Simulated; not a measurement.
`[SH][Al]([Br])[Br]` + CH₃OH → `C[O][Al]([SH])[Br]` + HBr  (ligand exchange at the Al–Br bond)

Computed with an electronic-structure code on PBE0-D4/def2-TZVP structures; ΔE is electronic, products minus reactants. CCSD(T)/CBS is the MP2 limit (def2-TZVPP, def2-QZVPP) plus CCSD(T) − MP2 in def2-TZVPP, frozen cores. This one scheme is used for every species. DFT in def2-TZVPP. For Br outer-core shells are correlated without core-valence functions, which leaves a few kJ/mol of doubt a bond. Scalar relativity is left out up to krypton. One conformer a species, not always the lowest.

(1) Is it downhill or uphill in electronic energy at CCSD(T)/CBS, and by how much? (Best estimate.)

(2) What do these levels give: ωB97X-V, r2SCANh, r2SCAN0, MP2/def2-TZVPP, SCS-MP2/def2-TZVPP, CCSD(T)/def2-TZVPP? (Best estimate.)

Largest T1 diagnostic among the species: 0.010.

Answers

(1) The program gave: Uphill: ΔE = +6.3 kcal/mol.

(2) The calculation gave: ωB97X-V 5.3, r2SCANh 6.2, r2SCAN0 6.6, MP2/def2-TZVPP 5.7, SCS-MP2/def2-TZVPP 5.0, CCSD(T)/def2-TZVPP 4.9 kcal/mol.

From BLYP to BHLYP (50 % exact exchange), in def2-TZVPP and without D4, ΔE moves by +1.1 kcal/mol. Leaving LDA and LC-ωPBE aside and taking each functional with its dispersion term where it has one, the values, not all of them listed here, spread over 4.0 kcal/mol, from CAM-B3LYP-D4 to HSE06-D4. LDA lies −1.8 kcal/mol from PBE without D4. At CCSD(T), def2-SVP lies −2.4 kcal/mol from the extrapolated value and def2-TZVPP −1.4 kcal/mol.

Wall-clock times of runs on species here (2 to 9 atoms): LC-wPBE/def2-TZVPP single point (2 runs), 0.55 to 2 s each; B3LYP-D4/def2-TZVPP single point (4 runs), 0.55 to 4.9 s each; PBE0-D4/def2-TZVP relaxation (4 runs), 2.5 to 45 s each; PBE0-D4/def2-TZVP vibrational analysis (4 runs), 3.5 s to 2.3 min each. They ran on 2 to 4 threads of AMD EPYC 7R13 or Arm Neoverse V2 (where recorded). Some hosts were shared, and the program was a development build.
